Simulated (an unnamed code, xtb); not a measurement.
Species: sum formula TaOCl (charge 0, triplet). This is an excited triplet: at this geometry the singlet lies 0.05 eV lower at RI-MP2/CBS(def2-TZVPPD,def2-QZVPPD)+[CCSD(T)-MP2]/def2-TZVPPD. SMILES: [O]=[Ta][Cl]

Atoms: Ta1, O2, Cl3. Bonds: Ta1-O2, Ta1-Cl3.

Optimised bond lengths (Å) and angles (degrees) at several levels: GFN-FF with xtb; GFN1-xTB with xtb; GFN2-xTB with xtb; SVWN5/def2-TZVP with the unnamed code; PBE0/def2-TZVP with the unnamed code; wB97X-V/def2-TZVP with the unnamed code; MP2/def2-TZVP with the unnamed code.

```json
[
 {"coordinate": "Ta1-O2", "GFN-FF": "1.767", "GFN1-xTB": "1.700", "GFN2-xTB": "1.705", "SVWN5/def2-TZVP": "1.706", "PBE0/def2-TZVP": "1.702", "wB97X-V/def2-TZVP": "1.701", "MP2/def2-TZVP": "1.719"},
 {"coordinate": "Ta1-Cl3", "GFN-FF": "2.176", "GFN1-xTB": "2.282", "GFN2-xTB": "2.189", "SVWN5/def2-TZVP": "2.279", "PBE0/def2-TZVP": "2.309", "wB97X-V/def2-TZVP": "2.317", "MP2/def2-TZVP": "2.334"},
 {"coordinate": "O2-Ta1-Cl3", "GFN-FF": "180.0", "GFN1-xTB": "180.0", "GFN2-xTB": "179.9", "SVWN5/def2-TZVP": "112.7", "PBE0/def2-TZVP": "116.2", "wB97X-V/def2-TZVP": "118.1", "MP2/def2-TZVP": "117.2"}
]
```
